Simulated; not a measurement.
Cost and result for the atomization energy of `N=C[Te][SiH3]` (9 atoms, 8 bonds).

```xyz
9

N     1.608   -0.471    1.130
C     1.739   -0.611   -0.108
Te    0.397   -0.189   -1.725
Si   -1.503    0.481   -0.263
H     0.711   -0.085    1.423
H     2.678   -1.008   -0.499
H    -1.018    1.422    0.781
H    -2.488    1.153   -1.143
H    -2.124   -0.692    0.403
```

The species carries charge 0 and has multiplicity 1. Correlated methods include outer-core shells of Te, which these sets cover unevenly. Te takes the def2 core potential. Geometry: relaxed with PBE0-D4/def2-TZVP. It is one conformer, not always the lowest. Program: an electronic-structure code. All runs use 4 threads of an Arm Neoverse V2 on a shared host. Times are those of one run each, without the atoms' runs, and a repeat can differ threefold. Electronic energies, without spin–orbit coupling; frozen cores. CCSD(T)/CBS adds CCSD(T) − MP2 in def2-TZVPP to the MP2 limit, and its time is that of the two runs behind it. T1 = 0.014. With those shells the extrapolation isn't a true limit. B3LYP takes the VWN-RPA correlation (the form of Gaussian; ORCA's B3LYP/G).

CCSD(T)/CBS is a level of theory with its own doubt, some kJ/mol a heavy atom from the limit and from the frozen cores, so smaller differences don't rank the functionals.

| level | functions | wall time | atomization (kcal/mol) | difference from CCSD(T)/CBS | per bond |
| --- | --- | --- | --- | --- | --- |
| PBE-D4/def2-TZVPP (with forces) | 224 | 1.8 s | 705.9 | 14.6 | 1.8 |
| PBE0-D4/def2-TZVPP | 224 | 2 s | 687.9 | -3.4 | -0.4 |
| B3LYP-D4/def2-TZVPP (with forces) | 224 | 3 s | 691.7 | 0.4 | 0.1 |
| r2SCAN-D4/def2-TZVPP (with forces) | 224 | 3.5 s | 687.9 | -3.4 | -0.4 |
| B2PLYP/def2-TZVPP | 224 | 3.8 s | 679.7 | -11.6 | -1.4 |
| ωB97X-V/def2-TZVPP | 224 | 5 s | 691.4 | 0.1 | 0.0 |
| ωB97M-V/def2-TZVPP (with forces) | 224 | 7.5 s | 686.7 | -4.6 | -0.6 |
| MP2/def2-QZVPP | 416 | 12 s | 687.2 | -4.1 | -0.5 |
| CCSD(T)/def2-TZVPP | 224 | 88 s | 666.5 | -24.8 | -3.1 |
| CCSD(T)/CBS(def2) | – | 100 s | 691.3 | 0.0 | 0.0 |

The D4 term adds +9.0 kcal/mol with B3LYP and +4.7 kcal/mol with PBE0; it sums over pairs of atoms, weighted by their polarisabilities, and B3LYP, whose exchange is more repulsive, gets the larger term. From PBE to PBE0 (25 % exact exchange), in def2-TZVPP and without D4, the atomization energy moves by −17.2 kcal/mol: exact exchange takes away binding that semilocal exchange gives to molecules. In def2-TZVPP, CCSD(T) changes the Hartree–Fock value by +202.1 kcal/mol (the triples alone add +14.4 kcal/mol) and MP2 changes it by +208.1 kcal/mol; breaking electron pairs costs correlation energy, which Hartree–Fock lacks.

Spin–orbit coupling would lower the free Te atoms strongly, and the atomization energy with them, by more than many differences here.
